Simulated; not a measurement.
Es V, 95 electrons, occupied as [Rn] 5f(5/2: 6, 7/2: 3) (the NIST ground configuration). Method: Dirac Kohn-Sham, BLYP, spin-unpolarised, spherical densities, finite nucleus; Fermi nuclear charge, rms radius 5.85 fm (estimated from 0.836 A^(1/3) + 0.57 fm); computed with a radial shooting solver on a logarithmic mesh with Libxc functionals.

Normalised radial functions P(r) = r R(r) (large component), r in bohr:

r           5d3/2    5d5/2
0.001409   0.0002   0.0001
0.001628   0.0003   0.0001
0.00188    0.0005   0.0001
0.002188   0.0006   0.0002
0.002527   0.0009   0.0003
0.002919   0.0012   0.0005
0.003398   0.0017   0.0007
0.003924   0.0023   0.0011
0.004532   0.0033   0.0016
0.005234   0.0045   0.0024
0.006093   0.0064   0.0036
0.007037   0.0090   0.0053
0.008126   0.0125   0.0077
0.009385   0.0174   0.0113
0.01093    0.0247   0.0167
0.01262    0.0341   0.0241
0.01457    0.0470   0.0344
0.01683    0.0644   0.0486
0.01959    0.0888   0.0693
0.02263    0.1191   0.0956
0.02613    0.1577   0.1299
0.03042    0.2085   0.1761
0.03513    0.2661   0.2299
0.04057    0.3317   0.2930
0.04686    0.4017   0.3625
0.05455    0.4732   0.4369
0.063      0.5279   0.4986
0.07276    0.5559   0.5385
0.08403    0.5410   0.5405
0.09782    0.4614   0.4831
0.113      0.3150   0.3593
0.1305     0.1010   0.1654
0.1519    -0.1769  -0.0994
0.1754    -0.4479  -0.3709
0.2026    -0.6689  -0.6082
0.234     -0.7779  -0.7493
0.2724    -0.7168  -0.7338
0.3145    -0.4740  -0.5364
0.3633    -0.0793  -0.1782
0.4195     0.3956   0.2787
0.4884     0.8753   0.7648
0.564      1.2088   1.1263
0.6514     1.3604   1.3188
0.7523     1.3206   1.3211
0.8758     1.1183   1.1530
1.011      0.8495   0.9010
1.168      0.5775   0.6308
1.36       0.3398   0.3839
1.57       0.1819   0.2128
1.814      0.0854   0.1040
2.095      0.0347   0.0442
2.438      0.0112   0.0151
2.816      0.0032   0.0045
3.252      0.0007   0.0011
3.756      0.0001   0.0002
4.373      0.0000   0.0000
5.05       0.0000   0.0000

5d3/2: eigenvalue -186.01 eV, 2 radial nodes at r = 0.138, 0.372 bohr, <r> = 0.740 bohr, 90 % of the charge inside 1.07 bohr. 5d5/2: eigenvalue -172.48 eV, 2 radial nodes at r = 0.144, 0.385 bohr, <r> = 0.767 bohr, 90 % of the charge inside 1.11 bohr.

The calculation behind this took 0.19 s of wall time on one thread (processor not recorded).
